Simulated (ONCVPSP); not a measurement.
Which change was made? (Rn, ONCV)

- Element: Rn (Z = 86)
- Generator: ONCVPSP 4.0.1
- Type: optimised norm-conserving Vanderbilt (ONCV)
- Functional: LDA (Perdew-Wang 92)
- Relativity: fully relativistic
- Frozen core: [Xe]
- Valence charge: 32
- Reference configuration: 4f14 5d10 6s2 6p6
- Partial waves: 6s: rc 1.65 bohr, ncon 4, nbas 9, qcut 3.1 1/bohr, 2 projectors, debl 3.7 Ha; 6p: rc 2.05 bohr, ncon 3, nbas 6, qcut 4.2 1/bohr, 2 projectors, debl 0.4 Ha; 5d: rc 1.35 bohr, ncon 4, nbas 8, qcut 10.5 1/bohr, 3 projectors, debl 0.8 Ha; 4f: rc 0.40 bohr, ncon 4, nbas 7, qcut 29.5 1/bohr, 2 projectors, debl 2.5 Ha
- Local potential: polynomial inside 0.40 bohr (lpopt 1, dvloc0 -1 Ha)
- Core correction: Teter function, fcfact 4.25, rcfact 1.3

Open shells are filled in proportion to 2j + 1.

In the d channel the program set the typed energies aside and used -1.627, 0.250, 1.050 Ha (j = l + 1/2; the other j can differ). In the f channel the program set the typed energies aside and used -7.822, 0.250 Ha (j = l + 1/2; the other j can differ).

Cutoffs, loose and tight: the cutoffs (Ha) at which the residual kinetic energy of the hardest occupied pseudo-wave falls to 1 and 0.1 mHa per electron. They do not see the model core or the augmentation charge, which bear on the density cutoff. Test errors are all-electron minus pseudo excitation energies from the reference, over the configurations 4f14 5d10 6s2 6p5; 4f14 5d10 6s2 6p4; 4f14 5d10 6s2 6p3; 4f14 5d9 6s2 6p6; variants that change the core or the reference have their own tests.

The base gives: outcome: generated, projector energies reset by the program, misses its reference levels by 0.25 eV; cutoff, loose: 1305 Ha; cutoff, tight: 1778 Ha; bound ghosts: s, p3/2, p1/2; GHOST(+) flags above zero: d5/2, d3/2; largest test error (meV): -175.

(1) After one change the result is: outcome: generated, projector energies reset by the program, misses its reference levels by 1.57 eV; cutoff, loose: 2801 Ha; cutoff, tight: 4301 Ha; bound ghosts: s, p3/2, d5/2, p1/2, d3/2; GHOST(+) flags above zero: s, p3/2, f7/2, f5/2; largest test error (meV): -165. Which change was it?
A. f: rc 0.28; local potential polynomial inside 0.28 bohr (lpopt 1, dvloc0 -1 Ha)
B. f: rc 0.48
C. f: rc 0.34; local potential polynomial inside 0.34 bohr (lpopt 1, dvloc0 -1 Ha)
D. f: rc 0.56

## Answers

(1) A. The others give: f: rc 0.56 → outcome: generated, projector energies reset by the program; cutoff, loose: 401 Ha; cutoff, tight: 444 Ha; bound ghosts: s, p3/2, p1/2; GHOST(+) flags above zero: d5/2, d3/2; largest test error (meV): -175 | f: rc 0.48 → outcome: generated, projector energies reset by the program; cutoff, loose: 805 Ha; cutoff, tight: 1056 Ha; bound ghosts: s, p3/2, p1/2; GHOST(+) flags above zero: d5/2, d3/2; largest test error (meV): -175 | f: rc 0.34; local potential polynomial inside 0.34 bohr (lpopt 1, dvloc0 -1 Ha) → outcome: generated, projector energies reset by the program, misses its reference levels by 0.67 eV; cutoff, loose: 1899 Ha; cutoff, tight: 2922 Ha; bound ghosts: s, p3/2, d5/2, p1/2, d3/2; GHOST(+) flags above zero: s, f7/2, f5/2; largest test error (meV): -170.

Cost: 5 timed runs behind this took 12 to 15 s of wall time each (median 14 s), on one thread (processor not recorded).
